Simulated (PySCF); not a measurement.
Isomers of C3H9F2NSi2, mass 153.024 u with the commonest isotopes. The calculation used CAM-B3LYP/def2-SVPD in PySCF (dipole) on a GFN2-xTB geometry, gas phase. One conformer each, none proved a minimum here; rigid rotors.

Question: Order these by rotational constant A, smallest first.
A. `[F:1][SiH:2]([F:3])/[CH:4]=[CH:5]/[CH2:6][NH:7][SiH3:8]` with F1–Si2–C4–C5 128°, C4–C5–C6–N7 0°, C5–C6–N7–Si8 -86°
B. `[CH2:1]=[CH:2][Si@H:3]([F:4])[NH:5][SiH2:6][CH2:7][F:8]` with C1–C2–Si3–F4 -19°, C2–Si3–N5–Si6 153°, Si3–N5–Si6–C7 164°, N5–Si6–C7–F8 47°
C. `[CH2:1]=[CH:2][C:3]([F:4])([F:5])[SiH2:6][SiH2:7][NH2:8]` with C1–C2–C3–F4 -141°, C2–C3–Si6–Si7 -178°, C3–Si6–Si7–N8 -53°, Si6–Si7–N8–H -175° and 43°

Answer: C (2651 MHz), B (2752 MHz), A (3001 MHz).

Question: Order these by dipole moment, largest first.
A. `[CH2:1]=[CH:2][Si@H:3]([F:4])[NH:5][SiH2:6][CH2:7][F:8]` with C1–C2–Si3–F4 -19°, C2–Si3–N5–Si6 153°, Si3–N5–Si6–C7 164°, N5–Si6–C7–F8 47°
B. `[F:1][SiH:2]([F:3])/[CH:4]=[CH:5]/[CH2:6][NH:7][SiH3:8]` with F1–Si2–C4–C5 128°, C4–C5–C6–N7 0°, C5–C6–N7–Si8 -86°
C. `[CH2:1]=[CH:2][C:3]([F:4])([F:5])[SiH2:6][SiH2:7][NH2:8]` with C1–C2–C3–F4 -141°, C2–C3–Si6–Si7 -178°, C3–Si6–Si7–N8 -53°, Si6–Si7–N8–H -175° and 43°

Answer: B (2.32 D), A (1.36 D), C (0.95 D).

Question: Order these by out-of-plane moment Σ m c² = (Ia + Ib − Ic)/2, smallest first.
A. `[CH2:1]=[CH:2][C:3]([F:4])([F:5])[SiH2:6][SiH2:7][NH2:8]` with C1–C2–C3–F4 -141°, C2–C3–Si6–Si7 -178°, C3–Si6–Si7–N8 -53°, Si6–Si7–N8–H -175° and 43°
B. `[F:1][SiH:2]([F:3])/[CH:4]=[CH:5]/[CH2:6][NH:7][SiH3:8]` with F1–Si2–C4–C5 128°, C4–C5–C6–N7 0°, C5–C6–N7–Si8 -86°
C. `[CH2:1]=[CH:2][Si@H:3]([F:4])[NH:5][SiH2:6][CH2:7][F:8]` with C1–C2–Si3–F4 -19°, C2–Si3–N5–Si6 153°, Si3–N5–Si6–C7 164°, N5–Si6–C7–F8 47°

Answer: C (30.22 u·Å²), B (42.31 u·Å²), A (66.28 u·Å²).

```tsv
SMILES	point group	Ia (u·Å²)	Ib (u·Å²)	Ic (u·Å²)	κ	μa (D)	μb (D)	μc (D)
C=C[Si@H](F)N[SiH2]CF	C1	183.63	810.54	933.72	-0.93	0.07	0.67	1.18
C=CC(F)(F)[SiH2][SiH2]N	C1	190.63	620.61	678.67	-0.93	0.16	0.87	0.36
F[SiH](F)/C=C/CN[SiH3]	C1	168.43	962.69	1046.49	-0.97	2.22	0.32	0.59
```

Run times: 3 timed runs behind this (TDDFT CAM-B3LYP/def2-SVPD; inputs of 17 atoms) needed 2 to 2.9 min of wall time each, on one thread of Arm Neoverse N1 or Intel Xeon at 2.5 GHz. The hosts were shared with other jobs, which can slow a run.
